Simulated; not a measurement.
`F[C@H]1O[Si@H]1[GeH3]` + `O[SiH3]` → `[SiH3][O][GeH3]` + `FC1O[SiH2]1` at 500 K and 1 bar (cleavage of the Ge–Si bond).

Computed with an electronic-structure code on PBE0-D4/def2-TZVP structures; ΔE is electronic, products minus reactants. CCSD(T)/CBS adds triple-zeta CCSD(T) − MP2 to the extrapolated MP2 energy (def2 sets, frozen cores). For Ge outer-core shells are correlated without core-valence functions, which leaves a few kJ/mol of doubt a bond. Scalar relativity is left out up to krypton.

```csv
species,CCSD(T)/CBS energy (Eh),H − E (kJ/mol),S (J/(mol·K))
`F[C@H]1O[Si@H]1[GeH3]`,-2581.18463,193.9,431.4
`O[SiH3]`,-366.69042,127.5,292.9
`[SiH3][O][GeH3]`,-2444.01593,179.6,400.6
`FC1O[SiH2]1`,-503.86425,135.4,328.1
```

H − E and S are ideal-gas, rigid-rotor, harmonic terms from PBE0-D4/def2-TZVP, for one conformer and one mirror image of each species. 1 Eh = 2625.50 kJ/mol, R = 8.31446 J/(mol·K).

Q: By hand: ΔE, ΔH, ΔS and ΔG.

A: ΔE = (-2444.01593) + (-503.86425) − (-2581.18463) − (-366.69042) = -0.00513 Eh = -13.5 kJ/mol. Δ(H − E) = 179.6 + 135.4 − 193.9 − 127.5 = -6.4, so ΔH = -19.9 kJ/mol. ΔS = 400.6 + 328.1 − 431.4 − 292.9 = 4.4 J/(mol·K). ΔG = -19.9 − 500 × (4.4)/1000 = -22.1 kJ/mol.

Q: By hand: the equilibrium constant, and the temperature at which ΔG would vanish if ΔH and ΔS stayed fixed.

A: log₁₀ K = −ΔG/(RT ln 10) = 2.3. ΔH and −TΔS have one sign here, so there is no such temperature. One of them is within its doubt of zero, so this could turn.

The number of gas molecules stays the same, so ΔS is small and ΔH decides. A doubt of 5 kJ/mol in ΔE shifts log₁₀ K by 0.5 here. Other conformers and mirror images would add mixing entropy, several J/(mol·K) or more a flexible species. Modes under 60 cm⁻¹, often nearly free rotors, make the harmonic entropy too high. These are equilibria of isolated gas molecules and say nothing of rates. Largest T1 diagnostic: 0.015 (customary marks: 0.02 for closed shells, 0.045 for open ones).

Wall-clock times of runs on species here (6 to 10 atoms): PBE0-D4/def2-TZVP relaxation (4 runs), 6 to 77 s each; PBE0-D4/def2-TZVP vibrational analysis (4 runs), 22 s to 3 min each. They ran on 2 to 4 threads of Arm Neoverse V1 (where recorded). Some hosts were shared, and the program was a development build.
